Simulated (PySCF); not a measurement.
Correlation energy of No (nobelium, neutral)

[Rn] 5f13 6d1 7s2, one real determinant (an excited configuration). Computed with PySCF 2.14 in cc-pVDZ-X2C, with the spin-free X2C one-electron Hamiltonian (Gaussian nucleus). Frozen: [Xe] 4f14 5d10; 24 electrons correlated.

```csv
level,correlation energy (mhartree)
CCSD,-826.23
(T),-22.28
CCSD(T),-848.51
```

Diagnostics: T1 = 0.014, D1 = 0.0725, largest double amplitude 0.059.

**Question.** Is a single reference adequate?

**Answer.** Yes, within this model without spin-orbit coupling: T1 lies below 0.03 and no double amplitude reaches 0.07.

The reference is one real determinant that mixes LS terms of this configuration.
